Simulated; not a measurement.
The numbers below are computed, except where a source is named.
Correlation energies from several functionals, in hartree. Species: Zn [Ar] 3d10 4s2; Hs2+ [Rn] 5f14 6d5 7s1; Cs [Xe] 6s1; Og [Rn] 5f14 6d10 7s2 7p6; Pb4+ [Xe] 4f14 5d10. Level of theory: non-relativistic Kohn-Sham, PBE, spin-polarised, spherical densities, point nucleus (a radial shooting solver on a logarithmic mesh with Libxc functionals). Every spin shell is full or empty, so the densities are truly spherical. Functionals are evaluated on that one density, not self-consistently.

[
 {"functional": "PW92", "Zn": "-2.6529", "Hs2+": "-11.560", "Cs": "-5.2580", "Og": "-12.886", "Pb4+": "-8.3682"},
 {"functional": "VWN5", "Zn": "-2.6653", "Hs2+": "-11.605", "Cs": "-5.2803", "Og": "-12.934", "Pb4+": "-8.4024"},
 {"functional": "PZ", "Zn": "-2.6488", "Hs2+": "-11.570", "Cs": "-5.2586", "Og": "-12.908", "Pb4+": "-8.3754"},
 {"functional": "Chachiyo", "Zn": "-2.6119", "Hs2+": "-11.443", "Cs": "-5.1906", "Og": "-12.761", "Pb4+": "-8.2801"},
 {"functional": "PBEsol", "Zn": "-1.6077", "Hs2+": "-7.7721", "Cs": "-3.3409", "Og": "-8.7232", "Pb4+": "-5.5060"},
 {"functional": "LYP", "Zn": "-1.4303", "Hs2+": "-5.8891", "Cs": "-2.7802", "Og": "-6.5808", "Pb4+": "-4.3245"},
 {"functional": "P86", "Zn": "-1.5954", "Hs2+": "-7.8109", "Cs": "-3.3563", "Og": "-8.7845", "Pb4+": "-5.5260"},
 {"functional": "PW91", "Zn": "-1.5212", "Hs2+": "-7.4766", "Cs": "-3.1912", "Og": "-8.3903", "Pb4+": "-5.2879"},
 {"functional": "AM05", "Zn": "-2.4416", "Hs2+": "-10.971", "Cs": "-4.9044", "Og": "-12.236", "Pb4+": "-7.8958"},
 {"functional": "TPSS", "Zn": "-1.4054", "Hs2+": "-6.9820", "Cs": "-2.9562", "Og": "-7.8527", "Pb4+": "-4.9253"},
 {"functional": "revTPSS", "Zn": "-1.4296", "Hs2+": "-7.0273", "Cs": "-2.9918", "Og": "-7.9072", "Pb4+": "-4.9620"},
 {"functional": "r2SCAN", "Zn": "-1.4339", "Hs2+": "-7.0469", "Cs": "-2.9715", "Og": "-7.9113", "Pb4+": "-4.9430"}
]

Cost: 5 timed runs behind this took 0.29 to 0.55 s of wall time each (median 0.4 s), on one thread (processor not recorded).
